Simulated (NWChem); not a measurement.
System: CHF2NOSi; SMILES F[Si]1(F)N=CO1

The following NWChem deck was run.

```
start job
memory heap 200 mb stack 900 mb global 1100 mb
geometry units angstroms noautosym nocenter noautoz
  F     -0.026898     1.273909     1.277283
  Si    -0.067363     0.324680     0.000000
  F     -0.026898     1.273909    -1.277283
  N     -1.099835    -1.087979     0.000000
  C      0.025464    -1.706902     0.000000
  O      1.139208    -0.902396     0.000000
  H      0.202097    -2.792330     0.000000
end
basis spherical
  F library def2-svp
  Si library def2-svp
  N library def2-svp
  C library def2-svp
  O library def2-svp
  H library def2-svp
end
dft
  xc hfexch
  iterations 150
end
property
  efieldgrad
end
task dft property
```

All runs use the structure optimised with PBE0/def2-SVP.

Vzz is the largest principal value of the second derivative of the potential at the nucleus (NWChem prints the opposite sign); η is the asymmetry. Non-relativistic.

Atoms are numbered as in the input.

Problem. What results follow from this input? (Hartree-Fock/def2-SVP.) Quantities: Vzz N4 (a.u.); η N4; Vzz O6 (a.u.); η O6.

Solution. 
```
Item            Value
-------------  ------
Vzz N4 (a.u.)  -0.690
η N4             0.40
Vzz O6 (a.u.)   1.368
η O6             0.57
```
